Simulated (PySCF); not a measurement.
Cluster models of a semiconductor or oxide, Si5H12, surface changed. Gas-phase values, no solvent. One relaxed conformer stands for each flexible species; it need not be the lowest. Strings in code marks are SMILES.

The S1 excitation (TDA) from two functionals at the same geometries (PBE0-D3(BJ)/def2-SVP), both in PySCF: PBE-D3(BJ)/def2-TZVP and ωB97X-D3(BJ)/def2-TZVP. Excitations are Tamm–Dancoff values on a coarser integration grid. The basis has no diffuse functions, so Rydberg states are missing or too high.

| species | PBE-D3(BJ)/def2-TZVP (eV) | ωB97X-D3(BJ)/def2-TZVP (eV) |
|---|---|---|
| one H of a SiH3 unit replaced by fluoro (`F[SiH2][Si]([SiH3])([SiH3])[SiH3]` (F–Si–Si–Si torsion 180°)) | 5.22 | 6.11 |
| one H of a SiH3 unit replaced by chloro (`[SiH3][Si]([SiH3])([SiH2]Cl)[SiH3]` (Si–Si–Si–Cl torsion 59°)) | 5.29 | 6.18 |
| one H of a SiH3 unit replaced by cyano (`N#C[SiH2][Si]([SiH3])([SiH3])[SiH3]`) | 5.37 | 6.58 |
| one H of a SiH3 unit replaced by bromo (`[SiH3][Si]([SiH3])([SiH3])[SiH2]Br` (Si–Si–Si–Br torsion 59°)) | 5.04 | 6.00 |

Over these rows, drawn at random from the members with no instability flagged (it was tested for open shells, ions and some series alone), PBE minus ωB97X-D3(BJ): mean -0.99 eV, from -1.21 eV to -0.90 eV.
